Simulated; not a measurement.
Reactions of BrH₄NSeSi, SMILES `N[SiH]([SeH])Br`.

Calculated with an electronic-structure code (gas phase, PBE0-D4/def2-TZVP geometries, no zero-point term in ΔE). CCSD(T)/CBS is the MP2 limit (def2-TZVPP, def2-QZVPP) plus CCSD(T) − MP2 in def2-TZVPP, frozen cores. This one scheme is used for every species, atoms too. Functionals use def2-TZVPP. No spin–orbit coupling; open shells (•) take unrestricted orbitals. Spin–orbit coupling would lower the free atoms: a little for Si; clearly for Br, Se. Bonds to Br, Ga, Ge, Se, Ti are less sure, by a few kJ/mol each and by 10 to 20 or more in all where they break to atoms, as the def2 sets lack core-valence functions. Scalar relativity is left out up to krypton. One conformer a species, not always the lowest.

| reaction | CCSD(T)/CBS(def2) (kcal/mol) |
| --- | --- |
| `N[SiH]([SeH])Br` + `F[SiH]([SiH3])S` → `[SeH][SiH2]Br` + `N[SiH2][SiH](F)S` | 6.0 |
| `N[SiH]([SeH])Br` + H₂O → `N[SiH](O)Br` + H₂Se | -9.2 |
| `N[SiH]([SeH])Br` + `O=[CH][GeH2][SiH3]` → `N[SiH]([SiH3])Br` + `O=[CH][GeH2][SeH]` | ? |
| `N[SiH]([SeH])Br` + `[F][Ti]([F])([Cl])[Cl]` → `N[SiH](Cl)Br` + `[F][Ti]([F])([Cl])[SeH]` | 2.8 |
| `N[SiH]([SeH])Br` + `[F][Ga]([F])[Cl]` → `[F][Ga]([F])[SeH]` + `N[SiH](Cl)Br` | -8.3 |
| `N[SiH]([SeH])Br` + H–F → `N[SiH](F)[SeH]` + HBr | -9.5 |
| `N[SiH]([SeH])Br` → `N[Si]Br` + H₂Se | ? |
| `N[SiH]([SeH])Br` → `[SeH]`• + `N[SiH]Br`• | 86.7 |
| `N[SiH]([SeH])Br` → Br• + 4 H• + N• + Se• + Si• | ? |
| `N[SiH]([SeH])Br` + H₂ → `N[SiH2][SeH]` + HBr | 20.9 |

(1) Fill in the missing values. (Estimate.)

Largest T1 diagnostic: 0.024, for `[F][Ti]([F])([Cl])[Cl]`.

## Answers

(1) Computed: `N[SiH]([SeH])Br` + `O=[CH][GeH2][SiH3]` → `N[SiH]([SiH3])Br` + `O=[CH][GeH2][SeH]`: +6.5 kcal/mol; `N[SiH]([SeH])Br` → `N[Si]Br` + H₂Se: +45.6 kcal/mol; `N[SiH]([SeH])Br` → Br• + 4 H• + N• + Se• + Si•: +595.1 kcal/mol.

Wall times of runs on species here (2 to 11 atoms): PBE0-D4/def2-TZVPP single point (23 runs), 0.05 to 4.5 s each; MP2/def2-QZVPP single point (14 runs), 6 to 32 s each; PBE0-D4/def2-TZVP relaxation (23 runs), 0.15 s to 3.4 min each; PBE0-D4/def2-TZVP vibrational analysis (20 runs), 0.15 s to 2.6 min each. They ran on 2 to 4 threads of various AMD EPYC, Arm Neoverse and Intel Xeon processors (where recorded). Some hosts were shared, and the program was a development build.
